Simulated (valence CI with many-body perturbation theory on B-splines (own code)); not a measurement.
From CI to CI+MBPT in Es LXVI

Calculated by configuration interaction combined with many-body perturbation theory (CI+MBPT): six valence electrons over a frozen Dirac-Fock core [Ar] 3d10, radial functions for each j: 9 s, 9 p, 8 d, 6 f, 3 g, 1 h, with the one-electron correlation potential Σ1, the two-electron term Σ2, the three-electron term Σ3, Breit, model QED; selected CI, second order for the rest, scaled by the run's own slope (own B-spline code, finite nucleus).

No measured spectrum was set against this ion. As an estimate, large intervals hold to a few tenths of a per cent, small ones and those within an open d or f shell to about a per cent. Among the levels kept, up to 680 cm⁻¹ of a level comes from second order outside the variational space, and about a tenth of that is noise between levels of different J, which matters for small intervals.

Each rung adds one term. CI alone is the Dirac-Coulomb CI over the frozen core; QED comes last and gives the full result, which names the levels. Energies are above (4s^2 4p1/2^2 4p3/2^2) J=2 on the same rung, in × 10³ cm⁻¹.

Levels are named by their leading jj configuration (3d3/2^4 stands for four electrons in 3d with j = 3/2), which in mixed levels can hold well under half, so a name can repeat and another be missing.

```
                         Level  CI alone    + Σ1    + Σ2    + Σ3  + Breit    Full
    (4s^2 4p1/2^2 4p3/2^2) J=0    109.21  109.22  108.26  107.87   109.08  109.02
(4s^2 4p1/2^2 4p3/2 4d3/2) J=2    2006.1  2003.0  2000.3  2000.8   1997.4  1988.9
(4s^2 4p1/2^2 4p3/2 4d3/2) J=0    2041.9  2038.8  2036.0  2036.4   2034.7  2026.2
(4s^2 4p1/2^2 4p3/2 4d3/2) J=1    2055.2  2052.1  2048.6  2048.9   2045.7  2037.1
(4s^2 4p1/2^2 4p3/2 4d3/2) J=3    2059.0  2055.9  2053.0  2053.2   2048.6  2040.1
(4s^2 4p1/2^2 4p3/2 4d5/2) J=4    2768.7  2767.4  2764.4  2764.8   2748.1  2741.2
(4s^2 4p1/2^2 4p3/2 4d5/2) J=2    2827.1  2825.8  2820.2  2820.5   2804.6  2797.7
(4s^2 4p1/2^2 4p3/2 4d5/2) J=3    2953.6  2952.2  2942.1  2941.8   2925.4  2918.5
(4s^2 4p1/2^2 4p3/2 4d5/2) J=1    3000.2  2998.8  2990.3  2989.7   2975.1  2968.2
      (4s^2 4p1/2 4p3/2^3) J=1    3716.6  3721.4  3726.4  3726.5   3687.6  3688.8
      (4s^2 4p1/2 4p3/2^3) J=2    3768.5  3773.4  3777.5  3777.4   3737.7  3738.9
    (4s^2 4p1/2^2 4d3/2^2) J=2    4052.8  4046.5  4040.8  4041.5   4034.7  4017.7
    (4s^2 4p1/2^2 4d3/2^2) J=0    4168.0  4161.8  4154.8  4155.1   4150.3  4133.3
(4s^2 4p1/2^2 4d3/2 4d5/2) J=3    4854.0  4849.7  4841.6  4842.2   4822.4  4807.5
(4s^2 4p1/2^2 4d3/2 4d5/2) J=4    4880.5  4876.6  4869.9  4870.4   4849.0  4835.0
(4s^2 4p1/2^2 4d3/2 4d5/2) J=2    4906.2  4901.9  4892.6  4893.1   4873.6  4858.6
(4s^2 4p1/2^2 4d3/2 4d5/2) J=1    4940.1  4935.6  4924.9  4925.3   4907.8  4892.4
(4s^2 4p1/2^2 4p3/2 4f5/2) J=3    5069.1  5066.9  5058.7  5056.4   5034.2  5025.0
(4s^2 4p1/2^2 4p3/2 4f5/2) J=2    5110.3  5108.1  5099.9  5097.2   5075.4  5066.3
```

How does the ionisation energy move along the ladder, and which term matters most?

CI alone 4629.9, + Σ1 4631.6, + Σ2 4632.4, + Σ3 4631.7, + Breit 4627.3, + QED 4626.5 eV. The largest step is Breit, -4.4 eV. NIST lists 4620 ± 30 eV (theoretical).

Cost: the run behind this took 13 min on one thread of Intel Xeon at 2.3 GHz. The host was shared with other jobs.
